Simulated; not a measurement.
Two isomers of CH4OSSi: A = `O[SiH]1CS1`, B = `O[SiH2]C=S`.

Program: an electronic-structure code. Geometries: PBE0-D4/def2-TZVP. ΔE: electronic, gas phase. CCSD(T)/CBS is the MP2 limit (def2-TZVPP, def2-QZVPP) plus CCSD(T) − MP2 in def2-TZVPP, frozen cores. Functionals use def2-TZVPP. One conformer a species, not always the lowest.

Problem. Which isomer does CCSD(T)/CBS put lower? Give the gap. (Best estimate.)

Solution. The program gave: A, by 22.3 kcal/mol.

Problem. Give E(B) − E(A) in kcal/mol with B2PLYP, HF/def2-TZVPP, PBE-D4, BLYP-D4, ωB97M-V, MP2/def2-TZVPP, CCSD(T)/def2-SVP. (An estimate is asked.)

Solution. Computed: B2PLYP 21.4, HF/def2-TZVPP 19.6, PBE-D4 24.7, BLYP-D4 18.4, ωB97M-V 24.0, MP2/def2-TZVPP 24.3, CCSD(T)/def2-SVP 16.4. None reverses the order clearly.

Problem. Does the order hold for the free energy at 298.15 K (harmonic terms from PBE0-D4)? (Best estimate.)

Solution. The calculation gave: Yes: G(B) − G(A) = +19.4 kcal/mol, for one conformer each.

Largest T1 diagnostic: 0.015.

From r2SCAN to r2SCAN0 (25 % exact exchange), in def2-TZVPP and without D4, E(B) − E(A) moves by +1.4 kcal/mol. In def2-TZVPP, CCSD(T) changes the Hartree–Fock value by +1.5 kcal/mol (the triples alone add −0.4 kcal/mol) and MP2 changes it by +4.7 kcal/mol.

Wall times of runs on species here (8 atoms): BLYP-D4/def2-TZVPP single point (2 runs), 2 to 3.2 s each; PBE0-D4/def2-TZVPP single point (2 runs), 2.7 to 3.6 s each; MP2/def2-QZVPP single point (2 runs), 15 to 30 s each; PBE0-D4/def2-TZVP vibrational analysis (2 runs), 98 s to 2.2 min each. They ran on 2 threads of Arm Neoverse V1 or Arm Neoverse V2. The hosts were shared, and the program was a development build.
